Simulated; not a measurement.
The numbers below are computed, except where a source is named.
Question: Species: Rf20+. Configuration: [Hg] 6p4 (not the ground configuration). Code: a radial shooting solver on a logarithmic mesh with Libxc functionals. Model: Dirac Kohn-Sham, BLYP, spin-unpolarised, spherical densities, point nucleus; open shells fill j = l - 1/2 first. Some entries of the table are withheld. Estimate them.

orbital  occ.  eigenvalue (eV)  <r> (bohr)  <1/r> (bohr^-1)
1s1/2       2              (1)     0.01119              (2)
2s1/2       2        -31452.20     0.04609            41.24
2p1/2       2        -30428.12     0.03659              (3)
2p3/2       4        -23218.23     0.04864              (4)
3s1/2       2        -8607.768      0.1211            14.67
3p1/2       2        -8149.124      0.1129            14.52
3p3/2       4        -6434.175      0.1344            10.61
3d3/2       4        -5757.610      0.1150            10.51
3d5/2       6        -5440.293      0.1211            9.848
4s1/2       2        -2700.434      0.2602            6.284
4p1/2       2        -2488.181      0.2569            6.153
4p3/2       4        -2011.631      0.2969            4.818
4d3/2       4        -1690.722      0.2892            4.651
4d5/2       6        -1608.309      0.3003            4.415
4f5/2       6        -1187.213      0.2804            4.194
4f7/2       8        -1163.602      0.2856            4.106
5s1/2       2        -994.4343      0.5148            2.929
5p1/2       2        -903.5398      0.5259            2.819
5p3/2       4        -766.5891      0.5974            2.328
5d3/2       4        -633.4888      0.6282            2.158
5d5/2       6        -611.5591      0.6481            2.072
6s1/2       2        -468.6477      0.9448            1.512
6p1/2       2        -430.7032      0.9826            1.442
6p3/2       2        -385.1541       1.091            1.249

Answer: 
(1) 1s1/2 eigenvalue (eV): -158285.4
(2) 1s1/2 <1/r> (bohr^-1): 158.3
(3) 2p1/2 <1/r> (bohr^-1): 40.98
(4) 2p3/2 <1/r> (bohr^-1): 26.31

Cost: the calculation behind this took 0.25 s of wall time on one thread (processor not recorded).
